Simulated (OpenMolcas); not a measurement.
# Rn VII: effect of the IPEA shift

```yaml
Program: OpenMolcas
Basis: ANO-RCC-VTZP [8s7p5d3f2g]
Scalar_Hamiltonian: DKH2, point nucleus
Active_space: 2 electrons in 4 orbitals (6s 6p)
State_averaging: 2S+1 = 3 even, 3 roots; 2S+1 = 1 even, 7 roots; 2S+1 = 3 odd, 3 roots; 2S+1 = 1 odd, 3 roots
Spin-orbit_coupling: state interaction with AMFI integrals over the reference wave functions, term energies averaged over their components
```

Methods on the same reference wave functions:
A. CASSCF
B. MS-CASPT2, IPEA 0 Eh, imaginary shift 0.1 Eh (closed shells correlated: 5d)
C. MS-CASPT2, IPEA 0.25 Eh, imaginary shift 0.1 Eh (closed shells correlated: 5d)

Energies in cm⁻¹ above 6s² ¹S₀.

```tsv
Level	A	B	C
6s² ¹S₀	0.0	0.0	0.0
6s 6p ³P°₀	100738	107690	107820
6s 6p ³P°₁	109427	114570	114790
6s 6p ³P°₂	143305	150260	150390
6s 6p ¹P°₁	179253	170300	171020
6p² ³P₀	245665	246140	246700
6p² ³P₁	277206	279950	280450
6p² ¹D₂ [51 %]	284834	280140	281970
6p² ³P₂ [51 %]	323626	321130	322350
6p² ¹S₀	346147	340440	341120
```

Between B and C the level of the table that moves most is 6p² ¹D₂ [51 %], by 1800 cm-1 (lowest in B, highest in C). Moves below CASPT2's spread within the term are not significant.

The lowest spin-free term lies below A's lowest term by 0.415 hartree in B, 0.413 hartree in C.

Term energies are means over components that CASPT2 splits; among the terms shown or strongly mixed into the levels shown the widest spread is 29 cm-1 (6p² ¹D, C). Over all roots computed the reference weight is 0.86 to 0.95 in B, 0.89 to 0.95 in C; the roots of lowest weight are the least certain, and an intruder state may touch them. The ¹D term of p² mixes with s d, which this space lacks. Spin-orbit splittings of 6p shells tend to come out small when the coupling is added on scalar orbitals. Only configurations of the active space appear.

A share in square brackets marks a mixed level and gives the weight of the term that names it, the lowest over the columns. ° marks odd parity.

Time and hardware: 3 timed runs behind this needed 4 to 31 s of wall time each, on one thread (processor not recorded).
